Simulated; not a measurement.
**Nudged elastic band run: F$_{3}$H$_{5}$NPZr**

Input file:

```yaml
crystal:
  periodic: [false, false, false]
  atoms:
    - { symbol: Zr, position_ang: [0.483996, -0.059658, 0.176671] }
    - { symbol: "N", position_ang: [0.648439, -0.124759, 2.192872] }
    - { symbol: H, position_ang: [-0.096029, -0.293529, 2.848985] }
    - { symbol: H, position_ang: [1.499322, 0.015044, 2.712853] }
    - { symbol: F, position_ang: [2.260192, -0.020289, -0.523909] }
    - { symbol: F, position_ang: [-0.48354, 1.50205, -0.367557] }
    - { symbol: F, position_ang: [-0.522985, -1.569724, -0.432674] }
    - { symbol: P, position_ang: [-4.093004, -0.152881, 1.45455] }
    - { symbol: H, position_ang: [-3.473472, -0.779399, 0.351138] }
    - { symbol: H, position_ang: [-3.315684, -0.811432, 2.435612] }
    - { symbol: H, position_ang: [-3.299535, 1.015877, 1.413359] }
basis:
  gaussian: { orbitals: def2-SVP }
hamiltonian:
  xc: hf
neb:
  order_check: false
  images: 9
  f_tol: 0.03
  max_iterations: 38
  final_atoms:
    - { symbol: Zr, position_ang: [-0.53100027, -0.21108476, 0.05401371] }
    - { symbol: "N", position_ang: [-0.19178291, 0.6198534, 2.35108318] }
    - { symbol: H, position_ang: [-0.05032678, -0.12139311, 3.02099513] }
    - { symbol: H, position_ang: [0.63904074, 1.19400581, 2.36293523] }
    - { symbol: F, position_ang: [0.76785406, -1.47661551, 0.68453697] }
    - { symbol: F, position_ang: [0.01917132, 1.59827342, -0.28289161] }
    - { symbol: F, position_ang: [-0.8447275, -0.82229815, -1.72976505] }
    - { symbol: P, position_ang: [-3.03583051, -0.46150851, 0.98099223] }
    - { symbol: H, position_ang: [-3.4985745, -1.44888877, 0.08393559] }
    - { symbol: H, position_ang: [-2.72028165, -1.346637, 2.04379701] }
    - { symbol: H, position_ang: [-0.94584199, 1.19759316, 2.69226761] }
  initial_path:
    images:
      - { positions_ang: [[0.483996, -0.059658, 0.176671], [0.648439, -0.124759, 2.192872], [-0.096029, -0.293529, 2.848985], [1.499322, 0.015044, 2.712853], [2.260192, -0.020289, -0.523909], [-0.48354, 1.50205, -0.367557], [-0.522985, -1.569724, -0.432674], [-4.093004, -0.152881, 1.45455], [-3.473472, -0.779399, 0.351138], [-3.315684, -0.811432, 2.435612], [-3.299535, 1.015877, 1.413359]] }
      - { positions_ang: [[0.3854551, -0.05275681, 0.13940798], [0.52172084, -0.09963752, 2.26432069], [-0.24904044, -0.28526403, 2.89734731], [1.3795649, 0.06496855, 2.78414936], [2.17856334, -0.02806016, -0.55628415], [-0.5715854, 1.52108603, -0.42945844], [-0.61252955, -1.58251076, -0.47490217], [-3.81909355, -0.1157935, 1.34760753], [-3.48126999, -0.79312197, 0.30758392], [-3.20618076, -0.72482173, 2.40415967], [-2.91790448, 0.81721189, 1.57796829]] }
      - { positions_ang: [[0.2869142, -0.04585563, 0.10214495], [0.39500267, -0.07451604, 2.33576938], [-0.40205188, -0.27699907, 2.94570962], [1.2598078, 0.11489311, 2.85544573], [2.09693467, -0.03583131, -0.58865929], [-0.65963079, 1.54012207, -0.49135988], [-0.7020741, -1.59529752, -0.51713034], [-3.5451831, -0.07870599, 1.24066506], [-3.48906798, -0.80684494, 0.26402983], [-3.09667752, -0.63821147, 2.37270735], [-2.53627397, 0.61854679, 1.74257758]] }
      - { positions_ang: [[0.1883733, -0.03895444, 0.06488193], [0.26828451, -0.04939456, 2.40721807], [-0.55506333, -0.2687341, 2.99407193], [1.1400507, 0.16481766, 2.92674209], [2.01530601, -0.04360247, -0.62103444], [-0.74767619, 1.5591581, -0.55326132], [-0.79161865, -1.60808427, -0.55935851], [-3.27127266, -0.04161849, 1.1337226], [-3.49686596, -0.82056791, 0.22047575], [-2.98717428, -0.5516012, 2.34125502], [-2.15464345, 0.41988168, 1.90718687]] }
      - { positions_ang: [[0.0898324, -0.03205326, 0.02761891], [0.14156634, -0.02427309, 2.47866677], [-0.70807477, -0.26046914, 3.04243423], [1.0202936, 0.21474222, 2.99803845], [1.93367734, -0.05137362, -0.65340959], [-0.83572158, 1.57819413, -0.61516276], [-0.88116321, -1.62087103, -0.60158668], [-2.99736221, -0.00453098, 1.02678013], [-3.50466395, -0.83429087, 0.17692167], [-2.87767104, -0.46499093, 2.3098027], [-1.77301293, 0.22121657, 2.07179617]] }
      - { positions_ang: [[-0.0087085, -0.02515207, -0.00964411], [0.01484818, 0.00084839, 2.55011546], [-0.86108621, -0.25220417, 3.09079654], [0.9005365, 0.26466677, 3.06933482], [1.85204868, -0.05914478, -0.68578473], [-0.92376698, 1.59723017, -0.6770642], [-0.97070776, -1.63365779, -0.64381485], [-2.72345176, 0.03255652, 0.91983766], [-3.51246194, -0.84801384, 0.13336758], [-2.7681678, -0.37838067, 2.27835037], [-1.39138241, 0.02255147, 2.23640546]] }
      - { positions_ang: [[-0.11316685, -0.06233861, 0.00308745], [-0.02647804, 0.1246494, 2.510309], [-0.69893433, -0.22604196, 3.07683626], [0.84823735, 0.45053458, 2.9280549], [1.63520975, -0.34263893, -0.41172039], [-0.73517932, 1.59743882, -0.59822968], [-0.9455117, -1.47138586, -0.86100489], [-2.78592751, -0.06625648, 0.93206857], [-3.50968445, -0.96818883, 0.12348119], [-2.75859057, -0.57203193, 2.2314397], [-1.30227433, 0.25755981, 2.32757789]] }
      - { positions_ang: [[-0.21762521, -0.09952515, 0.01581901], [-0.06780426, 0.2484504, 2.47050255], [-0.53678244, -0.19987975, 3.06287598], [0.7959382, 0.63640239, 2.78677498], [1.41837083, -0.62613307, -0.13765605], [-0.54659166, 1.59764747, -0.51939516], [-0.92031565, -1.30911393, -1.07819493], [-2.84840326, -0.16506949, 0.94429949], [-3.50690696, -1.08836381, 0.11359479], [-2.74901334, -0.7656832, 2.18452903], [-1.21316624, 0.49256815, 2.41875032]] }
      - { positions_ang: [[-0.32208356, -0.13671169, 0.02855058], [-0.10913048, 0.3722514, 2.43069609], [-0.37463055, -0.17371753, 3.04891569], [0.74363904, 0.82227019, 2.64549507], [1.20153191, -0.90962722, 0.13640829], [-0.358004, 1.59785612, -0.44056064], [-0.8951196, -1.146842, -1.29538497], [-2.91087901, -0.26388249, 0.9565304], [-3.50412948, -1.2085388, 0.10370839], [-2.73943611, -0.95933447, 2.13761835], [-1.12405816, 0.72757649, 2.50992275]] }
      - { positions_ang: [[-0.42654192, -0.17389822, 0.04128214], [-0.1504567, 0.4960524, 2.39088964], [-0.21247867, -0.14755532, 3.03495541], [0.69133989, 1.008138, 2.50421515], [0.98469298, -1.19312136, 0.41047263], [-0.16941634, 1.59806477, -0.36172613], [-0.86992355, -0.98457008, -1.51257501], [-2.97335476, -0.3626955, 0.96876131], [-3.50135199, -1.32871378, 0.09382199], [-2.72985888, -1.15298573, 2.09070768], [-1.03495008, 0.96258482, 2.60109518]] }
      - { positions_ang: [[-0.53100027, -0.21108476, 0.05401371], [-0.19178291, 0.6198534, 2.35108318], [-0.05032678, -0.12139311, 3.02099513], [0.63904074, 1.19400581, 2.36293523], [0.76785406, -1.47661551, 0.68453697], [0.01917132, 1.59827342, -0.28289161], [-0.8447275, -0.82229815, -1.72976505], [-3.03583051, -0.46150851, 0.98099223], [-3.4985745, -1.44888877, 0.08393559], [-2.72028165, -1.346637, 2.04379701], [-0.94584199, 1.19759316, 2.69226761]] }
```

Command:

```bash
$ dft run input.yaml --threads 2 --pin off --max-ram 3072MiB --backend cpu --events-out ev --progress --plain --runs-dir out
```

Output, in part (warnings, iteration lines):

```
NEB end point (image 0): max|allowed force component| = 1.347e-2 eV/Å (the criterion of neb.relax_end_points is 1.000e-2)
NEB end point (image 10): max|allowed force component| = 2.789e-2 eV/Å (the criterion of neb.relax_end_points is 1.000e-2)
NEB iter   1: max|band force component| = 9.883e0 eV/Å  barrier→ = 7.1048 eV  barrier← = 7.4509 eV  Δτ_max = 0.2000 Å  (437 SCF iters)
NEB iter   2: max|band force component| = 3.830e0 eV/Å  barrier→ = 4.2410 eV  barrier← = 4.5871 eV  Δτ_max = 0.2000 Å  (377 SCF iters)
NEB iter   3: max|band force component| = 2.383e0 eV/Å  barrier→ = 2.9163 eV  barrier← = 3.2624 eV  Δτ_max = 0.2000 Å  (343 SCF iters)
NEB iter   4: max|band force component| = 4.235e0 eV/Å  barrier→ = 2.3551 eV  barrier← = 2.7012 eV  Δτ_max = 0.1000 Å  (343 SCF iters)
NEB iter   5: max|band force component| = 4.796e-1 eV/Å  barrier→ = 2.1742 eV  barrier← = 2.5203 eV  CI = image 5  Δτ_max = 0.2000 Å  (351 SCF iters)
NEB iter   6: max|band force component| = 3.181e-1 eV/Å  barrier→ = 2.0381 eV  barrier← = 2.3842 eV  CI = image 5  Δτ_max = 0.1906 Å  (349 SCF iters)
NEB iter   7: max|band force component| = 4.220e-1 eV/Å  barrier→ = 1.9821 eV  barrier← = 2.3282 eV  CI = image 5  Δτ_max = 0.0957 Å  (342 SCF iters)
NEB iter   8: max|band force component| = 1.713e-1 eV/Å  barrier→ = 1.9664 eV  barrier← = 2.3124 eV  CI = image 5  Δτ_max = 0.1547 Å  (349 SCF iters)
NEB iter   9: max|band force component| = 5.155e-1 eV/Å  barrier→ = 1.9540 eV  barrier← = 2.3000 eV  CI = image 5  Δτ_max = 0.0779 Å  (343 SCF iters)
NEB iter  10: max|band force component| = 2.633e-1 eV/Å  barrier→ = 1.9465 eV  barrier← = 2.2925 eV  CI = image 5  Δτ_max = 0.0782 Å  (354 SCF iters)
NEB iter  11: max|band force component| = 2.518e-1 eV/Å  barrier→ = 1.9422 eV  barrier← = 2.2883 eV  CI = image 5  Δτ_max = 0.0781 Å  (354 SCF iters)
NEB iter  12: max|band force component| = 2.025e-1 eV/Å  barrier→ = 1.9393 eV  barrier← = 2.2854 eV  CI = image 5  Δτ_max = 0.0732 Å  (351 SCF iters)
NEB iter  13: max|band force component| = 1.169e-1 eV/Å  barrier→ = 1.9375 eV  barrier← = 2.2836 eV  CI = image 5  Δτ_max = 0.0773 Å  (355 SCF iters)
NEB iter  14: max|band force component| = 1.065e-1 eV/Å  barrier→ = 1.9356 eV  barrier← = 2.2816 eV  CI = image 5  Δτ_max = 0.0776 Å  (352 SCF iters)
NEB iter  15: max|band force component| = 1.928e-1 eV/Å  barrier→ = 1.9308 eV  barrier← = 2.2768 eV  CI = image 5  Δτ_max = 0.0389 Å  (353 SCF iters)
NEB iter  16: max|band force component| = 1.888e-1 eV/Å  barrier→ = 1.9273 eV  barrier← = 2.2734 eV  CI = image 5  Δτ_max = 0.0390 Å  (356 SCF iters)
NEB iter  17: max|band force component| = 1.583e-1 eV/Å  barrier→ = 1.9232 eV  barrier← = 2.2692 eV  CI = image 5  Δτ_max = 0.0390 Å  (358 SCF iters)
NEB iter  18: max|band force component| = 9.395e-2 eV/Å  barrier→ = 1.9183 eV  barrier← = 2.2644 eV  CI = image 5  Δτ_max = 0.0390 Å  (355 SCF iters)
NEB iter  19: max|band force component| = 9.605e-2 eV/Å  barrier→ = 1.9129 eV  barrier← = 2.2590 eV  CI = image 5  Δτ_max = 0.0390 Å  (355 SCF iters)
NEB iter  20: max|band force component| = 1.025e-1 eV/Å  barrier→ = 1.9070 eV  barrier← = 2.2530 eV  CI = image 5  Δτ_max = 0.0195 Å  (354 SCF iters)
NEB iter  21: max|band force component| = 8.643e-2 eV/Å  barrier→ = 1.9038 eV  barrier← = 2.2499 eV  CI = image 5  Δτ_max = 0.0195 Å  (358 SCF iters)
NEB iter  22: max|band force component| = 7.984e-2 eV/Å  barrier→ = 1.9005 eV  barrier← = 2.2466 eV  CI = image 5  Δτ_max = 0.0195 Å  (359 SCF iters)
NEB iter  23: max|band force component| = 8.240e-2 eV/Å  barrier→ = 1.8972 eV  barrier← = 2.2432 eV  CI = image 5  Δτ_max = 0.0195 Å  (360 SCF iters)
NEB iter  24: max|band force component| = 8.476e-2 eV/Å  barrier→ = 1.8937 eV  barrier← = 2.2398 eV  CI = image 5  Δτ_max = 0.0390 Å  (357 SCF iters)
NEB iter  25: max|band force component| = 8.846e-2 eV/Å  barrier→ = 1.8865 eV  barrier← = 2.2326 eV  CI = image 5  Δτ_max = 0.0389 Å  (359 SCF iters)
NEB iter  26: max|band force component| = 9.077e-2 eV/Å  barrier→ = 1.8791 eV  barrier← = 2.2252 eV  CI = image 5  Δτ_max = 0.0390 Å  (356 SCF iters)
NEB iter  27: max|band force component| = 9.143e-2 eV/Å  barrier→ = 1.8715 eV  barrier← = 2.2176 eV  CI = image 5  Δτ_max = 0.0390 Å  (355 SCF iters)
NEB iter  28: max|band force component| = 9.051e-2 eV/Å  barrier→ = 1.8640 eV  barrier← = 2.2101 eV  CI = image 5  Δτ_max = 0.0390 Å  (356 SCF iters)
NEB iter  29: max|band force component| = 8.815e-2 eV/Å  barrier→ = 1.8567 eV  barrier← = 2.2028 eV  CI = image 5  Δτ_max = 0.0390 Å  (354 SCF iters)
NEB iter  30: max|band force component| = 8.451e-2 eV/Å  barrier→ = 1.8496 eV  barrier← = 2.1956 eV  CI = image 5  Δτ_max = 0.0389 Å  (357 SCF iters)
NEB iter  31: max|band force component| = 7.991e-2 eV/Å  barrier→ = 1.8427 eV  barrier← = 2.1887 eV  CI = image 5  Δτ_max = 0.0390 Å  (356 SCF iters)
NEB iter  32: max|band force component| = 8.026e-2 eV/Å  barrier→ = 1.8360 eV  barrier← = 2.1821 eV  CI = image 5  Δτ_max = 0.0389 Å  (356 SCF iters)
NEB iter  33: max|band force component| = 8.396e-2 eV/Å  barrier→ = 1.8296 eV  barrier← = 2.1757 eV  CI = image 5  Δτ_max = 0.0779 Å  (358 SCF iters)
NEB iter  34: max|band force component| = 9.098e-2 eV/Å  barrier→ = 1.8175 eV  barrier← = 2.1636 eV  CI = image 5  Δτ_max = 0.0779 Å  (355 SCF iters)
NEB iter  35: max|band force component| = 9.707e-2 eV/Å  barrier→ = 1.8064 eV  barrier← = 2.1525 eV  CI = image 5  Δτ_max = 0.0779 Å  (354 SCF iters)
NEB iter  36: max|band force component| = 9.933e-2 eV/Å  barrier→ = 1.7963 eV  barrier← = 2.1423 eV  CI = image 5  Δτ_max = 0.0779 Å  (353 SCF iters)
NEB iter  37: max|band force component| = 9.706e-2 eV/Å  barrier→ = 1.7870 eV  barrier← = 2.1331 eV  CI = image 5  Δτ_max = 0.1556 Å  (355 SCF iters)
NEB iter  38: max|band force component| = 8.042e-2 eV/Å  barrier→ = 1.7716 eV  barrier← = 2.1176 eV  CI = image 5  Δτ_max = 0.2000 Å  (350 SCF iters)
Error: NEB band did not converge after 38 iterations: max|band force component| = 8.04e-2 eV/Å (threshold 3.0e-2); raise `neb.max_iterations` in a new run, which can start from the last band evaluated (`neb.initial_path`, with `crystal.atoms` and `neb.final_atoms` set to its first and last images), …
```

The run ended unconverged. The band didn't meet its force threshold, so its energies are provisional: the largest band force was still 0.08 eV/Å, and over the last iterations the top moved between 1.77 and 1.80 eV. The orbitals stay closed-shell, which can raise the energy where a bond breaks towards radicals; this wasn't checked here.

Final band (atoms are numbered from 1 in the order of the input):

| image | path coordinate (Å) | energy (kcal/mol) | P8–H11 (Å) | Zr1–P8 (Å) | N2–H11 (Å) |
| --- | --- | --- | --- | --- | --- |
| 0 | 0.00 | 0.0 | 1.41 | 4.75 | 4.18 |
| 1 | 1.02 | 0.0 | 1.41 | 4.74 | 4.23 |
| 2 | 2.04 | 0.2 | 1.41 | 4.72 | 3.81 |
| 3 | 3.06 | 0.4 | 1.41 | 4.37 | 3.12 |
| 4 | 4.07 | 5.3 | 1.42 | 3.72 | 2.36 |
| 5 | 5.09 | 40.9 | 1.77 | 3.12 | 1.35 |
| 6 | 6.13 | 6.6 | 2.40 | 2.77 | 1.01 |
| 7 | 7.17 | 0.4 | 2.87 | 2.72 | 1.01 |
| 8 | 8.21 | -1.2 | 2.96 | 2.72 | 1.01 |
| 9 | 9.26 | -5.7 | 3.07 | 2.70 | 1.01 |
| 10 | 10.30 | -8.0 | 3.17 | 2.68 | 1.01 |

Time of the run: 26 min on 2 threads of AMD EPYC 7R43 64-Core Processor (Zen 3), on a shared host, peak memory 0.37 GiB.
